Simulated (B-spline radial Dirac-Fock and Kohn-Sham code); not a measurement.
## Characteristic X-ray lines: Bk¹⁵⁺

System: the Bk¹⁵⁺ ion, 1s2 2s2 2p6 3s2 3p6 3d10 4s2 4p6 4d10 4f14 5s2 5p6 5d10 5f2 6s2.

Input of the calculation (task.json; shells as n, l, electrons):

```json
{"items": [{
  "Z": 97,
  "q": 15,
  "cfg": [[1, 0, 2], [2, 0, 2], [2, 1, 6], [3, 0, 2], [3, 1, 6], [3, 2, 10], [4, 0, 2], [4, 1, 6], [4, 2, 10], [4, 3, 14], [5, 0, 2], [5, 1, 6], [5, 2, 10], [5, 3, 2], [6, 0, 2]],
  "A": 247,
  "rrms": 5.8153,
  "do": ["binding"]
}]}
```

Command: `python xray_run.py task.json out`

Level of theory: multi-electron Dirac-Fock with separately optimised hole states, Breit and Lamb-shift corrections added in first order; an atomic code on a B-spline grid. A line energy is the difference of two single-hole energies; the list is a selection of electric-dipole transitions between resolved j subshells. Correlation and solid-state effects are left out.

| line | energy (eV) | wavelength (Å) |
| --- | --- | --- |
| K-N3 | 130299.2 | 0.095153 |
| K-N2 | 129984.5 | 0.095384 |
| K-M3 | 126564.1 | 0.097962 |
| K-M2 | 125401.4 | 0.098870 |
| K-L3 | 112115.0 | 0.11059 |
| K-L2 | 107179.2 | 0.11568 |
| L1-O3 | 25034.9 | 0.49525 |
| L2-O4 | 24259.3 | 0.51108 |
| L1-N3 | 24016.3 | 0.51625 |
| L1-N2 | 23701.6 | 0.52310 |
| L2-N4 | 23414.7 | 0.52951 |
| L2-N1 | 22618.3 | 0.54816 |
| L1-M3 | 20281.2 | 0.61133 |
| L2-M4 | 20014.6 | 0.61947 |
| L3-O5 | 19336.3 | 0.64120 |
| L1-M2 | 19118.5 | 0.64850 |
| L3-O1 | 19042.7 | 0.65109 |
| L3-N5 | 18535.7 | 0.66889 |
| L3-N4 | 18478.9 | 0.67095 |
| L2-M1 | 17815.6 | 0.69593 |
| L3-N1 | 17682.5 | 0.70117 |
| L3-M5 | 15304.5 | 0.81012 |
| L3-M4 | 15078.8 | 0.82224 |
| L3-M1 | 12879.8 | 0.96263 |
| M3-N5 | 4086.6 | 3.0339 |
| M4-N6 | 3847.1 | 3.2228 |
| M5-N7 | 3636.4 | 3.4095 |
| M5-N6 | 3621.5 | 3.4236 |
| M5-N3 | 2879.8 | 4.3054 |
| M4-N2 | 2790.7 | 4.4427 |
